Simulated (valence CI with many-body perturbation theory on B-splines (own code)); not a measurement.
E1 transitions of Db II

Level of theory: valence CI with perturbative core correlation (CI+MBPT): four valence electrons over a frozen Dirac-Fock core [Rn] 5f14, a basis of 7 s, 7 p, 8 d, 6 f, 4 g, 1 h functions for each j, with the one-electron correlation potential Σ1, the two-electron term Σ2, the three-electron term Σ3, Breit, model QED; selected CI, second order for the rest, scaled by the run's own slope (own B-spline code, finite nucleus).

For open d shells near neutrality this method errs by about 400 cm⁻¹ on average, and by 1,000 to 3,000 in the worst levels. Among the levels kept, up to 400 cm⁻¹ of a level comes from second order outside the variational space, and about a tenth of that is noise between levels of different J, which matters for small intervals.

Lines 151 to 200 of 574 in falling wavelength, among levels below 78872 cm⁻¹, chosen from the strongest by gf and those to the six lowest levels. Wavelengths and rates use the calculated energies, so an error of 400 cm⁻¹ moves a line at 2916 Å by 1.2 % and its rate by three times that or more. Electric multipoles are in the length gauge, E1 and E2 with the static RPA response of the core. Weak lines are less certain than strong ones. Lines between different terms over intervals too small for the method are left out, as are lines whose strength nearly cancels. Where a level lies close to another of its J and parity, the split of strength between their lines is uncertain. The highest levels of a list are the least certain.

Names give the largest LS component (configuration and term), which can be under half, so a name can repeat, a term be missing and a line seem to break the LS rules; names also repeat where a configuration has a term twice. Letters in brackets count levels of one name in rising energy.

| λ vac (Å) | Upper | Lower | A (s⁻¹) | S (a.u.) with core polarisation | S without |
| --- | --- | --- | --- | --- | --- |
| 2916 | 6d2 7s 7p 3D°_1 [d] | 6d3 7s 3D_2 [a] | 3.26e+07 | 1.20e+00 | 1.40e+00 |
| 2890 | 6d3 7p 3G°_4 | 6d3 7s 1H_5 | 1.80e+07 | 1.92e+00 | 2.20e+00 |
| 2879 | 6d 7s2 7p 3P°_1 | 6d3 7s 5F_1 | 1.67e+07 | 5.88e-01 | 6.61e-01 |
| 2879 | 6d3 7p 5F°_4 [b] | 6d3 7s 3F_4 [b] | 1.35e+07 | 1.43e+00 | 1.69e+00 |
| 2871 | 6d2 7s 7p 3G°_3 [c] | 6d3 7s 5F_4 [b] | 3.60e+07 | 2.95e+00 | 3.46e+00 |
| 2866 | 6d2 7s 7p 5D°_3 [b] | 6d3 7s 3G_4 | 2.25e+07 | 1.83e+00 | 2.10e+00 |
| 2863 | 6d2 7s 7p 3F°_4 [a] | 6d3 7s 5F_4 [a] | 2.24e+07 | 2.34e+00 | 2.76e+00 |
| 2851 | 6d2 7s 7p 3G°_4 [a] | 6d3 7s 5F_5 | 5.32e+07 | 5.48e+00 | 6.51e+00 |
| 2851 | 6d2 7s 7p 3H°_5 | 6d3 7s 3H_5 [a] | 5.38e+07 | 6.77e+00 | 8.50e+00 |
| 2830 | 6d 7s2 7p 3F°_3 [b] | 6d2 7s2 3F_4 | 3.01e+07 | 2.36e+00 | 2.62e+00 |
| 2819 | 6d2 7s 7p 5D°_4 [b] | 6d3 7s 3H_5 [a] | 1.50e+07 | 1.49e+00 | 1.77e+00 |
| 2805 | 6d2 7s 7p 5D°_4 [c] | 6d3 7s 3H_5 [a] | 1.85e+07 | 1.81e+00 | 2.08e+00 |
| 2790 | 6d2 7s 7p 5D°_2 [c] | 6d3 7s 5F_3 | 4.79e+07 | 2.57e+00 | 2.97e+00 |
| 2786 | 6d2 7s 7p 3F°_3 [c] | 6d3 7s 3G_4 | 2.26e+07 | 1.69e+00 | 2.06e+00 |
| 2785 | 6d2 7s 7p 5P°_1 [a] | 6d2 7s2 3P_2 | 2.39e+07 | 7.63e-01 | 9.72e-01 |
| 2780 | 6d2 7s 7p 5D°_2 [a] | 6d2 7s2 3P_1 | 1.68e+07 | 8.92e-01 | 1.08e+00 |
| 2759 | 6d2 7s 7p 3G°_3 [d] | 6d3 7s 5F_4 [b] | 3.72e+07 | 2.70e+00 | 3.07e+00 |
| 2751 | 6d2 7s 7p 3G°_3 [c] | 6d3 7s 5F_4 [a] | 4.09e+07 | 2.94e+00 | 3.52e+00 |
| 2750 | 6d 7s2 7p 3P°_1 | 6d2 7s2 3P_1 | 1.22e+07 | 3.75e-01 | 4.27e-01 |
| 2745 | 6d2 7s 7p 3D°_1 [e] | 6d3 7s 3P_1 [a] | 3.80e+07 | 1.16e+00 | 1.35e+00 |
| 2744 | 6d 7s2 7p 3F°_3 [a] | 6d2 7s2 3F_3 | 3.26e+07 | 2.33e+00 | 3.00e+00 |
| 2739 | 6d3 7p 5F°_4 [a] | 6d3 7s 3F_4 [a] | 2.38e+07 | 2.17e+00 | 2.65e+00 |
| 2733 | 6d2 7s 7p 5F°_5 | 6d3 7s 5F_5 | 8.90e+07 | 9.86e+00 | 1.18e+01 |
| 2724 | 6d2 7s 7p 1S°_0 | 6d3 7s 5F_1 | 1.06e+08 | 1.06e+00 | 1.31e+00 |
| 2723 | 6d 7s2 7p 3P°_1 | 6d2 7s2 3P_2 | 1.45e+07 | 4.33e-01 | 4.71e-01 |
| 2722 | 6d2 7s 7p 3F°_4 [c] | 6d3 7s 3H_5 [b] | 9.95e+07 | 8.91e+00 | 9.98e+00 |
| 2720 | 6d2 7s 7p 3G°_4 [a] | 6d3 7s 5F_4 [b] | 3.40e+07 | 3.03e+00 | 3.79e+00 |
| 2719 | 6d2 7s 7p 3H°_6 | 6d3 7s 3H_6 | 1.17e+07 | 1.50e+00 | 1.63e+00 |
| 2710 | 6d 7s2 7p 3D°_2 [b] | 6d2 7s2 3F_3 | 7.53e+07 | 3.70e+00 | 4.54e+00 |
| 2706 | 6d 7s2 8s 3D_2 | 6d2 7s 7p 5F°_1 | 4.64e+07 | 2.27e+00 | 2.14e+00 |
| 2688 | 6d3 7p 5F°_4 [b] | 6d3 7s 3H_5 [b] | 1.84e+07 | 1.59e+00 | 1.90e+00 |
| 2686 | 6d2 7s 7p 3F°_3 [e] | 6d3 7s 3P_2 [a] | 2.23e+07 | 1.49e+00 | 1.81e+00 |
| 2685 | 6d2 7s 7p 5D°_1 [a] | 6d2 7s2 3P_0 | 4.48e+07 | 1.28e+00 | 1.64e+00 |
| 2683 | 6d2 7s 7p 1H°_5 | 6d3 7s 3H_5 [b] | 3.38e+07 | 3.54e+00 | 4.47e+00 |
| 2680 | 6d2 7s 7p 3G°_3 [e] | 6d3 7s 3G_4 | 2.07e+07 | 1.38e+00 | 1.68e+00 |
| 2679 | 6d2 7s 7p 3D°_1 [a] | 6d3 7s 5F_1 | 3.34e+07 | 9.52e-01 | 1.21e+00 |
| 2667 | 6d2 7s 7p 5P°_3 | 6d3 7s 5P_3 | 2.72e+07 | 1.78e+00 | 2.07e+00 |
| 2666 | 6d2 7s 7p 5F°_1 | 6d2 7s2 3F_2 | 8.12e+07 | 2.28e+00 | 2.92e+00 |
| 2663 | 6d3 7p 5G°_2 [a] | 6d3 7s 5F_2 | 4.35e+07 | 2.03e+00 | 2.54e+00 |
| 2659 | 6d2 7s 7p 3G°_4 [c] | 6d3 7s 3H_5 [a] | 5.71e+07 | 4.77e+00 | 5.63e+00 |
| 2657 | 6d2 7s 7p 5D°_2 [b] | 6d2 7s2 3P_1 | 3.42e+07 | 1.58e+00 | 2.03e+00 |
| 2651 | 6d2 7s 7p 5F°_2 | 6d2 7s2 3F_2 | 3.07e+07 | 1.41e+00 | 1.85e+00 |
| 2646 | 6d2 7s 7p 5S°_2 [a] | 6d3 7s 5F_1 | 1.64e+07 | 7.50e-01 | 9.18e-01 |
| 2631 | 6d2 7s 7p 5D°_2 [b] | 6d2 7s2 3P_2 | 3.58e+07 | 1.61e+00 | 2.09e+00 |
| 2626 | 6d2 7s 7p 3G°_3 [d] | 6d2 7s2 1D_2 | 2.26e+07 | 1.42e+00 | 1.65e+00 |
| 2624 | 6d3 7p 5G°_3 | 6d3 7s 5F_4 [a] | 1.91e+07 | 1.19e+00 | 1.51e+00 |
| 2614 | 6d3 7p 5F°_4 [b] | 6d3 7s 3D_3 [a] | 1.55e+07 | 1.23e+00 | 1.45e+00 |
| 2611 | 6d3 7p 5G°_2 [b] | 6d3 7s 5F_3 | 5.19e+07 | 2.28e+00 | 2.82e+00 |
| 2609 | 6d2 7s 7p 1S°_0 | 6d2 7s2 3P_1 | 7.13e+07 | 6.25e-01 | 7.73e-01 |
| 2595 | 6d2 7s 7p 5G°_6 | 6d3 7s 5F_5 | 2.01e+07 | 2.25e+00 | 2.62e+00 |

The calculation behind this took 6.7 min of wall time on one thread of Intel Xeon at 2.3 GHz. The host was shared with other jobs, which can slow a run.
